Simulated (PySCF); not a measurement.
A side-by-side comparison of computed properties.

First species: B(TeMe2)Cl3, C2H6BCl3Te.
SMILES: `C[Te](C)->B(Cl)(Cl)Cl`

Second species: C6H16BN.
Numbering: `[BH3-:1][N+:2]([CH3:3])([CH3:4])[CH2:5][CH:6]1[CH2:7][CH2:8]1` (hydrogens: H9, H10, H11 on B1; H12, H13, H14 on C3; H15, H16, H17 on C4; H18, H19 on C5; H20 on C6; H21, H22 on C7; H23, H24 on C8)

Levels: wB97X-D/def2-SVPD for HOMO energy, LUMO energy, HOMO–LUMO gap and static isotropic polarisability; TDDFT wB97X-D/def2-SVPD for lowest singlet excitation; TDA wB97X-D/def2-SVPD for lowest triplet excitation (Tamm–Dancoff); ΔSCF wB97X-D/def2-SVPD for vertical ionisation energy. Geometries: PBE0-D3(BJ)/def2-SVP. Each structure is a single optimised conformer of the isolated species (atoms past krypton carry core potentials, spin–orbit coupling is left out); the electronic structure was computed with PySCF and density fitting.

The conformers computed, where there is a choice (atom-mapped SMILES and torsion angles):
- `[BH3-:1][N+:2]([CH3:3])([CH3:4])[CH2:5][CH:6]1[CH2:7][CH2:8]1`: B1–N2–C5–C6 -179°, N2–C5–C6–C7 88°

Values for the first species:

| Property | Result |
| --- | --- |
| HOMO energy | -9.19 eV |
| LUMO energy | 0.41 eV |
| HOMO–LUMO gap | 9.60 eV |
| Lowest singlet excitation | 5.18 eV |
| Lowest triplet excitation (Tamm–Dancoff) | 4.81 eV |
| Static isotropic polarisability | 120.8 au |
| Vertical ionisation energy | 9.27 eV |

(1) Estimate the same properties for the second species, and the change in each.

Results:

(1) 
```csv
property,first,second,second less first
HOMO energy,-9.19 eV,-9.51 eV,-0.32 eV
LUMO energy,0.41 eV,2.04 eV,+1.63 eV
HOMO–LUMO gap,9.60 eV,11.55 eV,+1.95 eV
lowest singlet excitation,5.18 eV,7.76 eV,+2.58 eV
lowest triplet excitation (Tamm–Dancoff),4.81 eV,7.65 eV,+2.84 eV
static isotropic polarisability,120.8 au,96.3 au,-24.5 au
vertical ionisation energy,9.27 eV,9.98 eV,+0.71 eV
```

On the first: The ΔSCF ionisation energy exceeds −ε(HOMO) by 0.08 eV with wB97X-D. The principal polarisabilities are 109.0, 121.8 and 131.6 au; their mean is the isotropic value. Atoms past krypton carry effective core potentials; spin–orbit coupling is left out.

On the second: S1 lies 3.79 eV below the HOMO–LUMO gap. The vertical singlet–triplet gap S1 − T1 is 0.11 eV (TDDFT singlet less Tamm–Dancoff triplet).

Cost: of two timed runs behind this (TDDFT wB97X-D/def2-SVPD; inputs of 13 to 24 atoms), the shorter took 2.5 min of wall time and the longer 20 min, on one thread of Arm Neoverse V1 or Intel Xeon at 2.5 GHz. The hosts were shared, so the times are rough.
